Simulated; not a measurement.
Reactions of C₂HF₃Ti (`C#[C][Ti]([F])([F])[F]`).

Program: an electronic-structure code. Geometries: PBE0-D4/def2-TZVP. ΔE: electronic, gas phase. CBS: MP2 limit from def2 TZ/QZ plus the TZ coupled-cluster correction, frozen cores. This one scheme is used for every species. Elements past krypton have def2 core potentials. For Ga, Ge, I, In, Se, Ti outer-core shells are correlated without core-valence functions, which leaves a few kJ/mol of doubt a bond. Scalar relativity is left out up to krypton. Each species was taken in one conformer, which may not be the lowest.

```tsv
reaction	HF/CBS(def2) (kJ/mol)	CCSD(T)/CBS(def2) (kJ/mol)
`C#[C][Ti]([F])([F])[F]` + H₂O → `C#[C][Ti]([OH])([F])[F]` + H–F	43	33
`C#[C][Ti]([F])([F])[F]` + `[CH3][AlH2]` → `[CH3][Ti]([F])([F])[F]` + `C#[C][AlH2]`	-33	-29
`C#[C][Ti]([F])([F])[F]` + `[Cl][Ga]([Cl])[I]` → `[F][Ti]([F])([F])[I]` + `C#[C][Ga]([Cl])[Cl]`	-9	-20
`C#[C][Ti]([F])([F])[F]` + `[Cl][Ge]([Cl])([Cl])[SeH]` → `[F][Ti]([F])([F])[SeH]` + `C#[C][Ge]([Cl])([Cl])[Cl]`	-17	-24
`C#[C][Ti]([F])([F])[F]` + H₂O → `[OH][Ti]([F])([F])[F]` + `C#C`	-110	-99
`C#[C][Ti]([F])([F])[F]` + HI → `[F][Ti]([F])([F])[I]` + `C#C`	-103	-111
`C#[C][Ti]([F])([F])[F]` + H–F → `[F][Ti]([F])([F])[F]` + `C#C`	-153	-133
`C#[C][Ti]([F])([F])[F]` + `CCCCl` → `C#[C][Ti]([F])([F])[Cl]` + `CCCF`	34	40
`C#[C][Ti]([F])([F])[F]` + HCl → `[F][Ti]([F])([F])[Cl]` + `C#C`	-123	-118
`C#[C][Ti]([F])([F])[F]` + `CC[O][InH2]` → `CC[O][Ti]([F])([F])[F]` + `C#[C][InH2]`	-140	-121
```

Largest T1 diagnostic: 0.024, for `[F][Ti]([F])([F])[Cl]`.

Wall times of runs on species here (2 to 12 atoms): PBE0-D4/def2-TZVP relaxation (25 runs), 0.65 to 69 s each on 2 to 4 threads, plus one NVIDIA H100 GPU for 2 of the runs; PBE0-D4/def2-TZVP vibrational analysis (25 runs), 0.8 s to 5.3 min each on 2 to 4 threads, plus one NVIDIA H100 GPU for 2 of the runs. They ran on various AMD EPYC, Arm Neoverse and Intel Xeon processors (where recorded). Some hosts and some GPUs were shared, and the program was a development build.
